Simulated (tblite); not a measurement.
Species: C₇H₇N.
Geometry (GFN2-xTB, Å), atoms numbered from 1 in this order:
```
atom  x, y, z in Å
C1     2.785    0.107    0.400
C2     1.772   -0.680    0.061
C3     0.388   -0.225   -0.007
C4    -0.633   -1.108   -0.369
C5    -1.935   -0.645   -0.425
C6    -2.185    0.684   -0.119
C7    -1.105    1.484    0.229
N8     0.137    1.052    0.284
H9     2.611    1.141    0.643
H10    3.800   -0.251    0.443
H11    1.932   -1.722   -0.186
H12   -0.402   -2.138   -0.601
H13   -2.742   -1.308   -0.702
H14   -3.185    1.087   -0.148
H15   -1.244    2.530    0.476
```

Computed values, GFN2-xTB/tblite, gas phase, harmonic and unscaled. Errors from tens to a few hundred cm⁻¹ against measured bands are possible. One conformer, not necessarily the lowest.

Harmonic wavenumbers (cm⁻¹): 79.1, 180.2, 205.0, 366.3, 408.6, 432.7, 559.5, 599.9, 624.4, 717.9, 785.3, 806.9, 885.8, 898.9, 917.9, 934.9, 999.4, 1014.9, 1023.2, 1096.1, 1129.1, 1166.8, 1211.9, 1267.3, 1281.6, 1310.7, 1380.3, 1411.7, 1447.0, 1555.8, 1579.2, 1670.8, 3045.9, 3056.0, 3064.5, 3081.5, 3094.0, 3110.7, 3146.2.

A = 5380, B = 1656, C = 1266 MHz; mass 105.058 u (most abundant isotopes); point group Cs, symmetry number 1.

Q: What is the zero-point energy?

A: Half the sum of the wavenumbers: 25774 cm⁻¹ = 73.69 kcal/mol.

Q: Give the ideal-gas entropy at 200 K and 1 bar in the rigid-rotor, harmonic-oscillator model (classical rotation).

A: Translation 37.91, rotation 26.56, vibration 8.25: S = 72.7 cal/(mol K).

Q: And Cp and H(200 K) − H(0)?

A: Cp = 19.61 cal/(mol K), of which vibrations give 11.66 (their classical limit is 39 R = 77.5); H(200 K) − H(0) = 2.58 kcal/mol without the zero-point energy, 0.99 from vibrations.

Q: Which modes carry the vibrational entropy at 200 K?

A: 79.1 cm⁻¹: 3.13; 180.2 cm⁻¹: 1.60; 205.0 cm⁻¹: 1.39; 366.3 cm⁻¹: 0.55; 408.6 cm⁻¹: 0.43; 432.7 cm⁻¹: 0.38 cal/(mol K); the other 33 give 0.76 together.

Q: How do the functions run with temperature in this model?

A: 
```csv
T (K),S (cal/(mol K)),Cp (cal/(mol K)),H − H(0) (kcal/mol),G − H(0) (kcal/mol),ln q(vib)
100,61.9,12.6,0.99,-5.21,0.53
300,82.3,28.3,4.97,-19.71,3.00
500,100.7,44.3,12.32,-38.03,6.17
800,125.0,58.9,28.03,-72.01,11.31
1000,138.9,64.9,40.45,-98.43,14.65
```

q(vib) and H(0) count from the zero-point level.

Q: Blend soft modes into free rotors: weight 1/[1 + (100 cm⁻¹/ν̃)⁴] for the oscillator and the rest for a rotor with moment μB/(μ + B), μ = h/(8π²ν), B = 10⁻⁴⁴ kg m². What vibrational entropy results?

A: 7.98 cal/(mol K) in place of 8.25, which changes −T·S at 200 K by +0.05 kcal/mol.

Hindered rotation and anharmonicity are outside this model. Other conformers, if any are populated, would add a mixing term that is left out.
